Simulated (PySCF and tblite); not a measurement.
Values are calculated unless marked as measured or tabulated.
C₃H₄BrF, numbered as in [F:1][CH2:2]/[CH:3]=[CH:4]\[Br:5].

Search: ETKDG, MMFF94s, GFN2-xTB, 60 starts; geometries at PBE0-D3(BJ)/def2-SVP. Energies: PBE0-D3(BJ)/pcSseg-1, grid level 3, with GFN2-xTB thermal terms (modes under about 50 cm⁻¹ blended into free rotors). Symmetry numbers and mirror images are counted. Conformers within 4 kcal/mol (GFN2-xTB free energy) were kept, 2 at most. (PySCF 2.14, tblite 0.8.)

Torsions listed: F1–C2–C3–C4.

```
conformer  shape  symmetry  dipole D
        1     1°        Cs      2.94
        2  -179°        Cs      0.97
```

Problem. Which of these conformers is the most populated at 298.15 K, and with what share?

Solution. Conformer 2, about 99 %.

Problem. Give the DFT energies and free energies relative to the lowest, and all weights.

Solution. 
```json
{"conformer": "1", "shape": "1°", "E(DFT) kcal/mol": "2.84", "G(298.15 K) kcal/mol": "2.97", "weight %": "0.7"}
{"conformer": "2", "shape": "-179°", "E(DFT) kcal/mol": "0.00", "G(298.15 K) kcal/mol": "0.00", "weight %": "99.3"}
```

Problem. How does its share change from 250 K to 500 K?

Solution. From 100 % to 96 %; the mixing entropy goes from 0.04 to 0.35 cal/(mol K).

The calculation behind this (9 atoms in its input) took 22 s of wall time on one thread of Arm Neoverse V1. The host was shared with other jobs.
